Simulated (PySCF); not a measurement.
Two species compared at the same levels of theory.

First species: C2H7ClSSi2.
SMILES: `C=C[SiH2]S[SiH2]Cl`

Second species: C5H6ClNO2.
InChI=1S/C5H6ClNO2/c1-4-2-8-3-5(6)7-9-4/h2-3,7H,1H3

Levels: wB97X-D/def2-SVPD for dipole moment, HOMO energy, LUMO energy, HOMO–LUMO gap, static isotropic polarisability and electronic spatial extent ⟨r²⟩ about the centre of nuclear charge; TDDFT wB97X-D/def2-SVPD for lowest singlet excitation; TDA wB97X-D/def2-SVPD for lowest triplet excitation (Tamm–Dancoff); GFN2-xTB for rotational constant A and rotational constant C. Geometries: GFN2-xTB. Each structure is a single optimised conformer of the isolated species, non-relativistic unless stated; the electronic structure was computed with PySCF and density fitting.

The conformers computed, where there is a choice (atom-mapped SMILES and torsion angles):
- `[CH2:1]=[CH:2][SiH2:3][S:4][SiH2:5][Cl:6]`: C1–C2–Si3–S4 4°, C2–Si3–S4–Si5 -174°, Si3–S4–Si5–Cl6 60°

Values for the first species:

```
Dipole moment                                                     : 1.33 D
HOMO energy                                                       : -9.33 eV
LUMO energy                                                       : 1.16 eV
HOMO–LUMO gap                                                     : 10.49 eV
Lowest singlet excitation                                         : 6.36 eV
Lowest triplet excitation (Tamm–Dancoff)                          : 4.46 eV
Static isotropic polarisability                                   : 109.1 au
Electronic spatial extent ⟨r²⟩ about the centre of nuclear charge : 1749 bohr²
Rotational constant A                                             : 3.331 GHz
Rotational constant C                                             : 0.640 GHz
```

Estimate the same properties for the second species, and the change in each.

| property | first | second | second less first |
| --- | --- | --- | --- |
| dipole moment | 1.33 D | 1.27 D | -0.06 D |
| HOMO energy | -9.33 eV | -7.93 eV | +1.40 eV |
| LUMO energy | 1.16 eV | 1.42 eV | +0.26 eV |
| HOMO–LUMO gap | 10.49 eV | 9.35 eV | -1.14 eV |
| lowest singlet excitation | 6.36 eV | 4.77 eV | -1.59 eV |
| lowest triplet excitation (Tamm–Dancoff) | 4.46 eV | 3.67 eV | -0.79 eV |
| static isotropic polarisability | 109.1 au | 89.6 au | -19.5 au |
| electronic spatial extent ⟨r²⟩ about the centre of nuclear charge | 1749 bohr² | 1524 bohr² | -225 bohr² |
| rotational constant A | 3.331 GHz | 3.152 GHz | -0.179 GHz |
| rotational constant C | 0.640 GHz | 0.703 GHz | +0.063 GHz |

On the first: In wavenumbers S1 is 51300 cm⁻¹ (1 eV = 8065.54 cm⁻¹). The polarisability is 16.16 Å³ as a volume (1 au = 0.148185 Å³), or 1.36 au for each of the 80 electrons.

On the second: The polarisability is 13.28 Å³ as a volume (1 au = 0.148185 Å³), or 1.18 au for each of the 76 electrons. No computed singlet falls in the visible range (750 to 380 nm, 1.65 to 3.26 eV); S1 lies 1.51 eV above its blue end.

Timing: of two timed runs behind this (TDDFT wB97X-D/def2-SVPD; inputs of 13 to 15 atoms), the shorter took 16 s of wall time and the longer 3 min, on one thread of Intel Xeon at 2.5 GHz (where recorded). Some hosts were shared with other jobs.
